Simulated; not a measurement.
`OC(Cl)I` and `OC(F)Cl` differ in one atom or group.

PBE0-D4/def2-TZVP geometries, multiplicity 1. Each molecule was computed in one conformer, which needn't be the lowest.

Elements past krypton have def2 core potentials.

```json
{"property": "HOMO energy (PBE/def2-TZVPP) / eV", "`OC(Cl)I`": "-6.37"}
{"property": "zero-point energy (PBE0-D4/def2-TZVP) / kJ/mol", "`OC(Cl)I`": "87.0"}
{"property": "HOMO energy (ωB97M-V/def2-TZVPP) / eV", "`OC(Cl)I`": "-9.75"}
{"property": "HOMO energy (B3LYP/def2-TZVPP) / eV", "`OC(Cl)I`": "-7.32"}
{"property": "HOMO–LUMO gap (B3LYP/def2-TZVPP) / eV", "`OC(Cl)I`": "5.45"}
{"property": "HOMO–LUMO gap (ωB97M-V/def2-TZVPP) / eV", "`OC(Cl)I`": "10.12"}
```

(1) Give the same properties after the change, and the shifts. (Estimate.)

Answers

(1) The calculation gave: 
| property | `OC(F)Cl` | shift |
| --- | --- | --- |
| HOMO energy (PBE/def2-TZVPP) / eV | -7.50 | -1.13 |
| zero-point energy (PBE0-D4/def2-TZVP) / kJ/mol | 94.1 | 7.1 |
| HOMO energy (ωB97M-V/def2-TZVPP) / eV | -11.43 | -1.68 |
| HOMO energy (B3LYP/def2-TZVPP) / eV | -8.80 | -1.48 |
| HOMO–LUMO gap (B3LYP/def2-TZVPP) / eV | 8.92 | 3.47 |
| HOMO–LUMO gap (ωB97M-V/def2-TZVPP) / eV | 13.80 | 3.68 |

With PBE0 the HOMO falls by 1.51 eV and the LUMO rises by 2.08 eV, so the gap widens by about 3.59 eV. PBE moves the HOMO by -1.13 eV and ωB97M-V by -1.68 eV.

B3LYP here is the variant with VWN-RPA as its local correlation; programs differ in this.

Spin–orbit coupling is left out; it splits and shifts lone-pair levels of the heavy atoms by tenths of an eV.

Positive LUMOs are unbound, so they and the gaps depend on the basis.

Wall times of runs on species here (6 atoms): PBE0-D4/def2-TZVPP single point (2 runs), 1.7 to 3.7 s each; B97M-V/def2-TZVPP single point (2 runs), 5.5 to 12 s each; wB97M-V/def2-TZVPP single point (2 runs), 6 to 15 s each; PBE0-D4/def2-TZVP relaxation (2 runs), 13 to 36 s each; PBE0-D4/def2-TZVP vibrational analysis (2 runs), 47 s to 2 min each. They ran on 2 threads of Arm Neoverse V1 or Arm Neoverse V2. The hosts were shared, so the times are rough. The program was a development build.
